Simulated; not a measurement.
The cation of C₃H₉AlS₃ (`C[S][Al]([S]C)[S]C`) at the neutral geometry.

```yaml
crystal:
  periodic: [false, false, false]
  atoms:
    - {symbol: C, position_ang: [0.577354, -1.998151, 2.282581]}
    - {symbol: S, position_ang: [-0.546198, -1.928843, 0.846234]}
    - {symbol: Al, position_ang: [-0.000938, -0.001930, 0.002339]}
    - {symbol: S, position_ang: [1.539322, 1.202846, 0.950368]}
    - {symbol: C, position_ang: [1.563398, 2.652870, -0.157374]}
    - {symbol: S, position_ang: [-0.996619, 0.720920, -1.788946]}
    - {symbol: C, position_ang: [-2.145145, -0.658840, -2.116823]}
    - {symbol: H, position_ang: [0.385666, -1.178343, 2.972858]}
    - {symbol: H, position_ang: [0.377331, -2.941608, 2.789077]}
    - {symbol: H, position_ang: [1.619609, -1.978919, 1.968538]}
    - {symbol: H, position_ang: [2.317339, 3.333269, 0.236674]}
    - {symbol: H, position_ang: [1.838280, 2.369083, -1.171867]}
    - {symbol: H, position_ang: [0.599417, 3.158807, -0.165109]}
    - {symbol: H, position_ang: [-2.705474, -0.391490, -3.011923]}
    - {symbol: H, position_ang: [-2.841447, -0.796526, -1.291289]}
    - {symbol: H, position_ang: [-1.604793, -1.585845, -2.301140]}
basis:
  gaussian: {orbitals: def2-TZVPP}
total_charge: 1
magnetization: {spin_polarized: true, initial_magnetization: 1}
correlation: {method: ccsd_t}
scf: {omitted_lower_state_checks: [cluster_reference]}
```

```sh
$ dft run in.yaml --threads 2 --pin off --events-out ev --progress --plain --max-ram 22528MiB --backend cuda --devices 0, --max-vram 18GiB
```

Shortened log:

```
Functional definition: HF
  name "HF"
  cite "Fock, Z. Phys. 61, 126 (1930) doi:10.1007/BF01340294"
  parent pbe
  exchange = exact_x
  correlation = 0
these checks for a lower state are left out or cut short: cluster_reference
2227 factors; integrals over basis functions are off by at most 1.1e-3 eV
mean field evaluation 1: about -42261.7940 eV, gradient 2.7e1 eV
mean field evaluation 2: about -42261.8058 eV, gradient 2.7e1 eV
mean field evaluation 4: about -42266.3258 eV, gradient 4.1e0 eV
mean field evaluation 8: about -42266.8098 eV, gradient 5.1e-1 eV
mean field evaluation 16: about -42266.8297 eV, gradient 2.4e-6 eV
mean field -42266.82976365 eV, -1553.2773443280 hartree, gradient 4.2e-6 eV, S^2 0.764982; 14 other end points of the search recorded, 0 dependent functions left out
23 core orbitals not correlated: weight in the atoms' cores, before any rotation towards them, 1.000 or more for the frozen orbitals, at most 0.000 for the correlated occupied ones
reference -42266.82976365 eV, -1553.2773443280 hartree; 21, 20 occupied and 343, 344 virtual orbitals, 2227 factors
second order -29.58602080 eV of doubles, -0.00000000 eV of singles
cycle   1  -31.06231390 eV  change    -1.5e0 eV  update   1.3e-1
cycle   2  -31.84812059 eV  change   -7.9e-1 eV  update   4.0e-2
cycle   3  -32.01812891 eV  change   -1.7e-1 eV  update   3.3e-2
cycle   4  -32.03201787 eV  change   -1.4e-2 eV  update   1.8e-2
cycle   5  -32.02965146 eV  change    2.4e-3 eV  update   1.8e-2
cycle   6  -32.04075117 eV  change   -1.1e-2 eV  update   1.5e-2
cycle   7  -32.04767962 eV  change   -6.9e-3 eV  update   9.5e-3
cycle   8  -32.05359967 eV  change   -5.9e-3 eV  update   4.9e-3
cycle   9  -32.05608222 eV  change   -2.5e-3 eV  update   2.0e-3
cycle  10  -32.05540071 eV  change    6.8e-4 eV  update   7.4e-4
cycle  11  -32.05552484 eV  change   -1.2e-4 eV  update   3.1e-4
cycle  12  -32.05578323 eV  change   -2.6e-4 eV  update   1.8e-4
cycle  13  -32.05585454 eV  change   -7.1e-5 eV  update   9.8e-5
cycle  14  -32.05589966 eV  change   -4.5e-5 eV  update   1.0e-4
cycle  15  -32.05591872 eV  change   -1.9e-5 eV  update   9.2e-5
cycle  16  -32.05591564 eV  change    3.1e-6 eV  update   8.4e-5
cycle  17  -32.05592486 eV  change   -9.2e-6 eV  update   7.0e-5
cycle  18  -32.05591914 eV  change    5.7e-6 eV  update   3.9e-5
perturbative correction -1.50706978 eV, -0.0553837928 hartree
Total energy: -42300.39275257 eV, -1554.5107614210 hartree
Checks for a lower state left out: cluster_reference
```

Hardware: 2 threads of an AMD EPYC 7R13 on a shared host and a share of an NVIDIA H100 80 GB. Wall time 2.3 min, peak host memory 1.7 GiB.
